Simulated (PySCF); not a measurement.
Computed with B3LYP-D3(BJ)/def2-TZVP // BP86-D3(BJ)/def2-SVP (PySCF 2.14.0). Gas-phase values, no solvent. One relaxed conformer stands for a flexible species; it need not be the lowest. B3LYP has the VWN-RPA correlation part, as in Gaussian. 

Reference species: [Mo(OH)6] (neutral, multiplicity 1).

| Property | Value |
|---|---|
| mean distance from the central atom to its bonded neighbours | 1.927 Å |
| coordination number | 6 |
| LUMO | -3.91 eV |

Changed species: [Mo(OH)5(CH3)] (1 of 6 OH replaced by CH3; the reference has 0 of 6 OH replaced by CH3).

**Question.** Give the shifts of the mean distance from the central atom to its bonded neighbours, coordination number and LUMO.

**Answer.** the mean distance from the central atom to its bonded neighbours rises by 0.043 Å, to 1.970 Å; the coordination number is nearly the same; the LUMO rises by 0.61 eV, to -3.30 eV.
